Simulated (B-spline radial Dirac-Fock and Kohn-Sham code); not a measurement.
**Electron momentum distribution of Rn²¹⁺: Compton profiles**

System: radon as Rn²¹⁺, configuration [Kr] 4d10 4f14 5s2 5p3.

Input of the calculation (task.json; shells as n, l, electrons):

```json
{"items": [{
  "Z": 86,
  "q": 21,
  "cfg": [[1, 0, 2], [2, 0, 2], [2, 1, 6], [3, 0, 2], [3, 1, 6], [3, 2, 10], [4, 0, 2], [4, 1, 6], [4, 2, 10], [4, 3, 14], [5, 0, 2], [5, 1, 3]],
  "A": 222,
  "rrms": 5.6915,
  "do": ["scatter"],
  "s": [0.0, 0.05, 0.07, 0.08, 0.1, 0.12, 0.14, 0.17, 0.21, 0.25, 0.3, 0.36, 0.44, 0.53, 0.64, 0.78, 0.94, 1.14, 1.37, 1.66, 2.01, 2.43],
  "pz": [0, 0.1, 0.14, 0.18, 0.25, 0.33, 0.45, 0.61, 0.82, 1.1, 1.5, 2.0, 2.7, 3.7, 5.0, 6.7, 9.1, 12.0, 17.0, 22.0, 30.0],
  "hv_scatter": [2000, 5000, 17479.3, 20000, 30000, 50000, 100000, 500000]
}]}
```

Run with: `python xray_run.py task.json out`

The computed values come from a B-spline atomic structure program: the impulse approximation on Dirac-Fock orbitals of the configuration average with a finite nucleus. pz is in atomic units of momentum; subshell profiles are per electron, for a selection of subshells; open shells are spread over both j values by their weights.

| pz | J total | J 3s1/2 | J 3p3/2 | J 5s1/2 | J 5p3/2 |
| --- | --- | --- | --- | --- | --- |
| 0 | 3.970 | 0.0643 | 0.0412 | 0.245 | 0.170 |
| 0.25 | 3.958 | 0.0643 | 0.0412 | 0.239 | 0.170 |
| 0.33 | 3.949 | 0.0642 | 0.0412 | 0.236 | 0.170 |
| 0.45 | 3.932 | 0.0641 | 0.0412 | 0.228 | 0.170 |
| 0.61 | 3.900 | 0.0639 | 0.0412 | 0.216 | 0.169 |
| 0.82 | 3.846 | 0.0635 | 0.0412 | 0.195 | 0.167 |
| 1.1 | 3.753 | 0.0628 | 0.0412 | 0.163 | 0.162 |
| 1.5 | 3.589 | 0.0615 | 0.0412 | 0.117 | 0.146 |
| 2 | 3.360 | 0.0593 | 0.0411 | 0.0698 | 0.116 |
| 2.7 | 3.054 | 0.0555 | 0.0409 | 0.0364 | 0.0666 |
| 3.7 | 2.711 | 0.0488 | 0.0403 | 0.0296 | 0.0241 |
| 5 | 2.312 | 0.0391 | 0.0386 | 0.0233 | 0.0159 |
| 6.7 | 1.750 | 0.0267 | 0.0344 | 0.00793 | 0.0117 |
| 9.1 | 1.131 | 0.0138 | 0.0259 | 0.00371 | 0.00297 |
| 12 | 0.7179 | 0.00662 | 0.0152 | 0.00271 | 0.00159 |
| 17 | 0.3794 | 0.00495 | 0.00442 | 0.000501 | 0.000888 |
| 22 | 0.2214 | 0.00427 | 0.00190 | 0.000345 | 0.000226 |
| 30 | 0.1075 | 0.00175 | 0.00170 | 0.000191 | 0.000105 |

J(0) = 3.970. The 5s1/2 subshell gives the largest part, 12 %.

Mean momentum ⟨p⟩ by subshell (a.u.): 1s1/2 98.3, 2s1/2 35.0, 2p1/2 45.7, 2p3/2 38.2, 3s1/2 17.5, 3p1/2 20.9, 3p3/2 18.6, 3d3/2 22.4, 3d5/2 21.7, 4s1/2 9.30, 4p1/2 10.5, 4p3/2 9.53, 4d3/2 10.7, 4d5/2 10.4, 4f5/2 11.3, 4f7/2 11.1, 5s1/2 4.96, 5p1/2 5.39, 5p3/2 5.05.
